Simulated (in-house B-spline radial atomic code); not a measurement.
The outermost shell (largest non-relativistic mean radius) with and without relativity; Dirac values are averaged over j. Computed with a B-spline radial code for spherical atoms: non-relativistic Hartree-Fock and Dirac-Hartree-Fock, averages of the configuration (point nuclei without relativity, finite nuclei with it).

For ions that NIST doesn't list, the configuration is carried over from the isoelectronic series.

| ion | configuration | outermost shell | radius non-relativistic (bohr) | radius Dirac (bohr) | radius change (%) | level non-relativistic (eV) | level Dirac (eV) | spin-orbit splitting (eV) |
| --- | --- | --- | --- | --- | --- | --- | --- | --- |
| He+ | 1s1 | 1s | 0.75 | 0.74995 | -0.0071 | -54.423 | -54.426 | - |
| Cr+ | [Ar] 3d5 | 3d | 1.3588 | 1.3667 | 0.58199 | -16.139 | -16.018 | 0.0815 |
| Co+ | [Ar] 3d8 | ? | ? | ? | ? | ? | ? | ? |
| Ni+ | [Ar] 3d9 | 3d | 1.0329 | 1.0384 | 0.53507 | -20.933 | -20.752 | 0.28089 |
| Pd+ | [Kr] 4d9 | 4d | 1.426 | 1.4398 | 0.9641 | -21.012 | -20.625 | 0.54706 |
| Te+ | [Kr] 4d10 5s2 5p3 | 5p | 2.5259 | 2.5 | -1.0252 | -17.558 | -17.61 | 0.95239 |
| Ho+ | [Xe] 4f11 6s1 | 6s | 4.1422 | 3.8941 | -5.9911 | -10.269 | -10.934 | - |
| Ra+ | [Rn] 7s1 | ? | ? | ? | ? | ? | ? | ? |
| Fl+ | [Rn] 5f14 6d10 7s2 7p1 | ? | ? | ? | ? | ? | ? | ? |
| Mc+ | [Rn] 5f14 6d10 7s2 7p2 | 7p | 3.1891 | 2.9603 | -7.1752 | -13.797 | -14.864 | 6.7978 |
| Lv+ | [Rn] 5f14 6d10 7s2 7p3 | 7p | 2.9952 | 2.7876 | -6.9289 | -15.263 | -16.56 | 8.4458 |

Q: Fill in the row of Co+.

A: outermost shell: 3d; radius non-relativistic (bohr): 1.096; radius Dirac (bohr): 1.1019; radius change (%): 0.53996; level non-relativistic (eV): -19.794; level Dirac (eV): -19.63; spin-orbit splitting (eV): 0.21495.

Q: Fill in the row of Ra+.

A: outermost shell: 7s; radius non-relativistic (bohr): 4.9891; radius Dirac (bohr): 4.5165; radius change (%): -9.4733; level non-relativistic (eV): -8.565; level Dirac (eV): -9.4937.

Q: Fill in the row of Fl+.

A: outermost shell: 7p; radius non-relativistic (bohr): 3.4295; radius Dirac (bohr): 3.1717; radius change (%): -7.5182; level non-relativistic (eV): -12.317; level Dirac (eV): -13.181; spin-orbit splitting (eV): 5.2775.

Run times: 22 timed runs behind this needed 0.02 to 3.5 s of wall time each (median 0.23 s), on one thread (processor not recorded).
